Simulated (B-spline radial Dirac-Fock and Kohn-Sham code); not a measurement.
# Scattering functions of Eu¹¹⁺

System: Eu¹¹⁺, configuration [Kr] 4d10 4f4 5s2.

Level of theory: configuration-average Dirac-Fock orbitals; a radial atomic solver. f₀ is the Fourier transform of the spherical electron density, S the Waller-Hartree incoherent function, and s = sin θ/λ. The electron scattering factor follows from the Mott-Bethe formula f_e = 0.023934 Å⁻¹·(Z − f₀)/s².

```
s (Å⁻¹)      f₀       S  f_e (Å)
      0  52.000   0.000        –
   0.06  51.615   0.411   75.691
   0.07  51.478   0.556   56.281
   0.09  51.143   0.901   35.036
   0.11  50.731   1.316   24.269
   0.14  49.978   2.043   15.902
   0.18  48.749   3.155   10.527
   0.22  47.305   4.357    7.761
   0.28  44.845   6.196    5.542
   0.35  41.721   8.278    4.158
   0.43  38.084  10.538    3.225
   0.54  33.367  13.491    2.432
   0.67  28.581  16.734    1.835
   0.84  23.771  20.493    1.331
   1.05  19.760  24.570    0.939
   1.31  16.682  28.850    0.646
   1.63  14.043  32.792    0.441
   2.04  11.089  36.301    0.299
   2.55   8.115  39.437    0.202
   3.18   5.980  42.269    0.135
   3.97   4.779  44.790    0.088
   4.96   3.842  46.935    0.058
   6.19   2.815  48.602    0.038
```

f₀ starts at the number of electrons, 52, and has fallen to half at s ≈ 0.76 Å⁻¹. The sum of ⟨r²⟩ over the electrons is 14.63 bohr². For an ion f_e diverges as s goes to zero, because of the net charge.

Values without a named source are computed, but for edge energies of neutral atoms, which are taken from tables.
